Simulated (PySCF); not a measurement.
C5H4O2, SMILES O1C=COC1=C=C. Heavy atoms are numbered as in [CH2:1]=[C:2]=[C:3]1[O:4][CH:5]=[CH:6][O:7]1. Hydrogens are named by the atom that carries them.

Geometry optimised at TPSSh-D3(BJ)/def2-SVP. The structure was generated by enumeration, and PubChem lists no compound with its InChIKey, so it may never have been made.

Level of theory: r2SCAN/def2-TZVP run with PySCF.

Atomic charges (e), one atom of each kind:

```tsv
atom	Löwdin	Mulliken	meta-Löwdin
C1 (CH2)	-0.18	-0.23	-0.22
C2	-0.12	0.05	-0.13
C3	-0.33	0.22	0.33
O4	0.30	-0.25	-0.28
C5 (CH)	-0.26	-0.04	0.01
H on C1	0.13	0.13	0.13
H on C5	0.14	0.15	0.16
```

Task: Give the Mayer and Wiberg (Löwdin basis) orders of the bonds. (Estimate from the structure and the level; the computed values follow.)

Result: 
```tsv
bond	Mayer	Wiberg
C1–C2	1.93	2.20
C2–C3	1.75	1.90
C3–O4	1.04	1.45
O4–C5	1.03	1.48
C5–C6	1.85	2.02
C3–O7	1.04	1.45
C6–O7	1.03	1.48
```
